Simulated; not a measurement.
Exchange energies: the exact (Fock) value of the Kohn-Sham orbitals and density-functional approximations, as 100 (|E| - |E exact|)/|E exact|, negative where the magnitude is too small. Species: N [He] 2s2 2p3; Fr4+ [Hg] 6p3; H 1s1. All-electron calculation, non-relativistic Kohn-Sham, r2SCAN, spin-polarised, spherical densities, point nucleus; meta-GGA in the generalised Kohn-Sham scheme. Program: a radial shooting solver on a logarithmic mesh with Libxc functionals. Every spin shell is full or empty, so the densities are truly spherical. Functionals are evaluated on that one density, not self-consistently.

functional              N      Fr4+          H
exact (hartree)  -6.59146  -393.317  -0.310339
LDA                -10.59     -3.72     -14.12
PBE                 -0.71     -0.39      -1.86
PBEsol              -4.43     -1.79      -6.16
revPBE              +0.14     -0.30      -0.39
PW86                +0.72     -0.46      -0.09
OPTX                +0.01     +1.94      -0.43
WC                  -2.32     -0.65      -3.84
B86b                +0.04     -0.05      -0.91
G96                 -0.03     +0.42      -0.24
EV93                +3.14     -0.57      +4.01
r2SCAN              +0.01     -0.23      +0.12
MS2                 +0.45     -0.71      +0.16
Tao-Mo              +0.38     -0.87      +0.16
MVS                 -0.13     +0.05      +0.13

Time and hardware: 3 timed runs behind this needed 0.04 to 0.2 s of wall time each, on one thread (processor not recorded).
